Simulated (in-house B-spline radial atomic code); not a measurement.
Cf7+: [He] 2s1 2p6 3s2 3p6 3d10 4s2 4p6 4d10 4f14 5s2 5p6 (5d3/2)3 (5d5/2)6 5f7 6s2 6p6 (with a hole in an inner shell)

Computed with an all-electron radial atomic-structure program (B-spline basis): Dirac-Hartree-Fock, average of the jj configuration, Fermi nucleus of rms radius 5.84348 fm.

Effective charges: Z_r = [3n² - l(l+1)]/(2<r>) from the radius, Z_e = n√(-2ε) from the energy, and Slater's rules. Values are occupation-weighted means over j. An effective charge above Z reflects the relativistic contraction of the inner shells.

```
shell  electrons   ε (eV)  <r> (bohr)     Z_r     Z_e  Slater
   1s          2  -136590      0.0124  120.97  100.19   97.70
   2s          1   -26678     0.05112  117.38   88.56   94.20
   2p          6   -22224     0.04822  103.69   80.83   94.20
   3s          2  -7076.8      0.1326  101.80   68.42   87.60
   3p          6    -5839       0.137   91.23   62.15   87.60
   3d         10  -4644.3      0.1265   83.00   55.43   77.85
   4s          2  -2012.9       0.286   83.92   48.65   71.25
   4p          6    -1594       0.307   74.93   43.30   71.25
   4d         10  -1139.3       0.319   65.83   36.60   59.85
   4f         14  -700.71      0.3092   58.22   28.71   48.45
   5s          2  -563.45      0.5837   64.25   32.18   41.35
   5p          6  -422.87       0.649   56.24   27.87   41.35
   5d          9  -261.23      0.7476   46.15   21.91   28.20
   6s          2   -166.5       1.215   44.45   20.99   16.15
   6p          6   -123.4       1.406   37.69   18.07   16.15
   5f          7   -117.8      0.9496   33.17   14.71   19.90
```

The least bound orbital is 6p3/2 at -116.8 eV, and it is also the most diffuse (<r> = 1.46 bohr). The part-filled 2s shell lies below the filled 6p shell in orbital energy.

For the 1s electron the small component carries 14.8 % of the norm, the zero-frequency Breit interaction raises the level by 621.5 eV, self-energy by 455.3 eV, and vacuum polarisation lowers it by 125.2 eV.

Run time: the calculation behind this took 1.4 s on one thread (processor not recorded).
